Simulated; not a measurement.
Consider the formal loss of a carbene: `[CH3][Sn]([F])([F])[I]` → `[CH2]` (triplet) + `[F][SnH]([F])[I]`.

Calculated with an electronic-structure code (gas phase, PBE0-D4/def2-TZVP geometries, no zero-point term in ΔE). CBS: MP2 limit from def2 TZ/QZ plus the TZ coupled-cluster correction, frozen cores. This one scheme is used for every species. DFT in def2-TZVPP. B3LYP here is the variant with VWN-RPA as its local correlation; programs differ in this. HSE06 is defined as in plane-wave codes. Triplets are unrestricted, without spin–orbit coupling. Elements past krypton have def2 core potentials. For I, Sn outer-core shells are correlated without core-valence functions, which leaves a few kJ/mol of doubt a bond.

`[CH3][Sn]([F])([F])[I]`:

Cartesian coordinates in Å:
```
C 0.289 -0.150 1.206
Sn -0.249 0.074 -0.824
F -0.579 -1.640 -1.592
F -1.955 0.920 -0.946
I 1.376 1.361 -2.461
H 1.229 -0.695 1.263
H -0.506 -0.707 1.700
H 0.395 0.837 1.653
```

`[CH2]` (triplet):

```xyz
3

C     0.068   -0.267    0.018
H    -0.783   -0.099   -0.623
H     0.715    0.366    0.605
```

`[F][SnH]([F])[I]`:

```xyz
5

F     0.584   -0.520    1.718
Sn    0.131   -0.085   -0.077
F     0.825    1.674   -0.280
I    -2.490    0.061   -0.235
H     0.950   -1.130   -1.126
```

| level | ΔE (kcal/mol) | difference from CCSD(T)/CBS |
| --- | --- | --- |
| LDA (SPW92) | 131.1 | 14.3 |
| PBE-D4 | 117.0 | 0.2 |
| revPBE-D4 | 113.5 | -3.3 |
| BLYP-D4 | 114.1 | -2.7 |
| r2SCAN-D4 | 110.4 | -6.4 |
| B97M-V | 113.8 | -3.0 |
| PBE0-D4 | 114.7 | -2.1 |
| B3LYP-D4 | 113.9 | -2.9 |
| r2SCANh-D4 | 109.9 | -6.9 |
| r2SCAN0-D4 | 109.2 | -7.6 |
| HSE06-D4 | 114.8 | -2.0 |
| BHLYP-D4 | 110.9 | -5.9 |
| CAM-B3LYP-D4 | 114.3 | -2.5 |
| ωB97X-V | 117.5 | 0.7 |
| ωB97M-V | 115.9 | -0.9 |
| B2PLYP | 113.8 | -3.0 |
| PBE-QIDH | 114.8 | -2.0 |
| revPBE | 109.9 | -6.9 |
| BLYP | 111.0 | -5.8 |
| B3LYP | 111.5 | -5.3 |
| r2SCANh | 109.4 | -7.4 |
| r2SCAN0 | 108.7 | -8.1 |
| HSE06 | 113.5 | -3.3 |
| BHLYP | 108.8 | -8.0 |
| CAM-B3LYP | 112.8 | -4.0 |
| LC-ωPBE | 112.0 | -4.8 |
| RPA@PBE/def2-TZVPP | 111.4 | -5.4 |
| HF/def2-SVP | 79.3 | -37.5 |
| MP2/def2-SVP | 111.7 | -5.1 |
| CCSD(T)/def2-SVP | 108.7 | -8.1 |
| MP2/def2-TZVPP | 117.8 | 1.0 |
| SCS-MP2/def2-TZVPP | 117.0 | 0.2 |
| CCSD/def2-TZVPP | 110.6 | -6.2 |
| CCSD(T)/def2-TZVPP | 113.5 | -3.3 |
| HF/def2-QZVPP | 79.0 | -37.8 |
| MP2/def2-QZVPP | 119.7 | 2.9 |
| SCS-MP2/def2-QZVPP | 119.2 | 2.4 |
| HF/CBS(def2) | 79.0 | -37.8 |
| MP2/CBS(def2) | 121.1 | 4.3 |
| CCSD/CBS(def2) | 113.9 | -2.9 |
| CCSD(T)/CBS | 116.8 | 0 |

Largest T1 diagnostic among the species: 0.013.

In def2-TZVPP, CCSD(T) changes the Hartree–Fock value by +34.4 kcal/mol (the triples alone add +3.0 kcal/mol) and MP2 changes it by +38.7 kcal/mol. The D4 term adds +2.4 kcal/mol with B3LYP and +1.3 kcal/mol with PBE0; it sums over pairs of atoms, weighted by their polarisabilities, and B3LYP, whose exchange is more repulsive, gets the larger term. From BLYP to BHLYP (50 % exact exchange), in def2-TZVPP and without D4, ΔE moves by −2.2 kcal/mol.

CCSD(T)/CBS has its own doubt, a few kJ/mol and more with outer-core shells, so smaller differences from it don't rank the levels.

Wall-clock times of runs on species here (3 to 8 atoms): LC-wPBE/def2-TZVPP single point (2 runs), 0.55 to 2.2 s each on 2 threads; CCSD(T)/def2-TZVPP single point (3 runs), 1 s to 5.3 min each on 2 to 4 threads, plus one NVIDIA H100 GPU for one of the runs; B3LYP-D4/def2-TZVPP single point (3 runs), 0.66 to 4.5 s each on 2 to 4 threads; r2SCANh-D4/def2-TZVPP single point (3 runs), 0.81 to 5.5 s each on 2 to 4 threads; B97M-V/def2-TZVPP single point (3 runs), 1.1 to 9.5 s each on 2 to 4 threads; PBE0-D4/def2-TZVP vibrational analysis (3 runs), 1.9 s to 2.1 min each on 2 to 4 threads. They ran on AMD EPYC 7R13 or Arm Neoverse V2. The hosts and some GPUs were shared with other jobs. The program was a development build.
